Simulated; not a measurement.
Numerical settings for neutral darmstadtium, [Rn] 5f14 6d9 7s1. All-electron calculation, scalar-relativistic Kohn-Sham, PBE, spin-polarised, spherical densities, finite nucleus; open shells are filled with parallel spins first (spin-orbit coupling, left out, can overturn this in heavy ions); Fermi nuclear charge, rms radius 6.05 fm (estimated from 0.836 A^(1/3) + 0.57 fm). Program: a radial shooting solver on a logarithmic mesh with Libxc functionals. The defaults (mesh step 0.008 in ln r, mesh end at 40 bohr or more with all orbitals vanishing there, Anderson mixing 0.5 over 9 steps, residual threshold near 1e-9 with the energy settled to 1e-9 hartree or 1e-11 of itself, here a cap of 50 iterations) give E = -44674.314 hartree and 6d at -5.189 eV in 15 iterations. Run on one thread of a shared host, so times are rough (Arm Neoverse N1): 0.49 s of CPU time, 0.49 s wall, 15 iterations on 2440 mesh points. Changes against that run (0 stands for a change within the tolerance of the run):

mesh step in ln r 0.012: iterations 15; converged yes; E (mhartree) 0; e(6d) (meV) 0; CPU (s) 0.34
mesh step in ln r 0.08: iterations 2; converged no; E (mhartree) diverged; CPU (s) 0.04
mesh step in ln r 0.12: iterations 2; converged no; E (mhartree) diverged; CPU (s) 0.01
mesh end (bohr) 3: iterations 14; converged level above zero; E (mhartree) +2.37e+03; e(6d) (meV) +1.83e+04; CPU (s) 0.37
mesh end (bohr) 1: iterations 14; converged level above zero; E (mhartree) +5.05e+05; e(6d) (meV) +9.33e+05; CPU (s) 0.34
residual threshold 1e-16: iterations 50; converged no; E (mhartree) 0; e(6d) (meV) 0; CPU (s) 0.83
residual threshold 1e-05: iterations 11; converged yes; E (mhartree) 0; e(6d) (meV) -0.0641; CPU (s) 0.41
mixing 1.5: iterations 16; converged yes; E (mhartree) 0; e(6d) (meV) 0; CPU (s) 0.52
linear mixing, mixing 1: iterations 50; converged no; E (mhartree) +1.09e+06; e(6d) (meV) +5.2e+03; CPU (s) 4.3
linear mixing, mixing 0.8: iterations 50; converged no; E (mhartree) +2.86e+05; e(6d) (meV) +5.19e+03; CPU (s) 2.7
mixing history 2: iterations 21; converged yes; E (mhartree) 0; e(6d) (meV) 0; CPU (s) 0.62
iteration cap 5: iterations 5; converged no; E (mhartree) +2.14; e(6d) (meV) -101; CPU (s) 0.21

Settled on a wrong energy, with an occupied level pushed above zero by the early mesh end: mesh end (bohr) 3 (+2.37 hartree); mesh end (bohr) 1 (+505 hartree). Apart from these: no run marked as converged misses the energy by more than 1 mhartree. A mesh that ends early acts as a hard wall.
